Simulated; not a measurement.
Results of a calculation; reference values are marked as such.
Task: Neutral bohrium is in [Rn] 5f14 6d(3/2: 4, 5/2: 1) 7s2. Code: a radial shooting solver on a logarithmic mesh with Libxc functionals. Model: Dirac Kohn-Sham, relativistic LDA (MacDonald-Vosko exchange, VWN5 correlation), spin-unpolarised, spherical densities, finite nucleus; Fermi nuclear charge, rms radius of each element as measured or else 0.836 A^(1/3) + 0.57 fm. Sub-shells are occupied by j as written (lower j first in brackets). One electron is removed from 6d5/2, 7s1/2, 6d3/2, 5f7/2 in turn, with full relaxation. Which removal costs least, and what does each cost?

Result: 6d5/2 7.760 eV; 6d3/2 9.589 eV; 7s1/2 10.659 eV; 5f7/2 40.867 eV. The 6d5/2 electron leaves first.

Time and hardware: 5 timed runs behind this took 0.25 to 3.9 s of wall time each (median 0.27 s), on one thread (processor not recorded).
